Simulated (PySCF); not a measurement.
Isomers of C9H10O, from PBE0-D3(BJ)/def2-SVP geometry optimisation, gas phase in PySCF. One conformer each, no zero-point energy, no frequencies.

Question: Which is lowest in electronic energy at this level?
A. `[CH2:1]=[CH:2][c:3]1[cH:4][c:5]([CH3:6])[cH:7][cH:8][c:9]1[OH:10]` with C1–C2–C3–C4 -32°, C8–C9–O10–H 169°: A = 1917, B = 1152, C = 729.1 MHz, dipole 1.21 D
B. `[CH3:1][C:2]#[C:3][C:4]1=[CH:5][C:6]([O:7][CH3:8])=[CH:9][CH2:10]1` with C5–C6–O7–C8 180°: A = 5480, B = 527.4, C = 485.5 MHz, dipole 0.98 D
C. `[CH2:1]=[CH:2][CH2:3][C:4]1=[CH:5][C@@H:6]2[CH:7]=[CH:8][C@H:9]1[O:10]2` with C1–C2–C3–C4 116°, C2–C3–C4–C5 113°: A = 2898, B = 996.5, C = 902.1 MHz, dipole 1.95 D
D. `[CH2:1]=[CH:2]/[CH:3]=[C:4](\[CH3:5])[c:6]1[cH:7][cH:8][cH:9][o:10]1` with C1–C2–C3–C4 180°, C3–C4–C6–C7 180°: A = 3175, B = 748.1, C = 607.7 MHz, dipole 1.00 D

Answer: A. That is `C=CC1=C(O)C=CC(C)=C1`, 23.9 kcal/mol below the next.

```csv
SMILES,mapped SMILES,E (Eh),relative (kcal/mol),relative (kJ/mol),dipole (D)
C=Cc1cc(C)ccc1O,[CH2:1]=[CH:2][c:3]1[cH:4][c:5]([CH3:6])[cH:7][cH:8][c:9]1[OH:10],-423.40169,0.0,0.0,1.21
C=C/C=C(\C)c1ccco1,[CH2:1]=[CH:2]/[CH:3]=[C:4](\[CH3:5])[c:6]1[cH:7][cH:8][cH:9][o:10]1,-423.36366,23.9,99.9,1.00
CC#CC1=CC(OC)=CC1,[CH3:1][C:2]#[C:3][C:4]1=[CH:5][C:6]([O:7][CH3:8])=[CH:9][CH2:10]1,-423.31387,55.1,230.6,0.98
C=CCC1=C[C@@H]2C=C[C@H]1O2,[CH2:1]=[CH:2][CH2:3][C:4]1=[CH:5][C@@H:6]2[CH:7]=[CH:8][C@H:9]1[O:10]2,-423.29724,65.5,274.2,1.95
```

As drawn, the lowest has an aromatic ring and an O–H bond, which the highest lacks.

Cost: 4 timed runs behind this (PBE0-D3(BJ)/def2-SVP geometry optimisation; inputs of 20 atoms) took 1.7 to 3.1 min of wall time each, on one thread (processor not recorded).
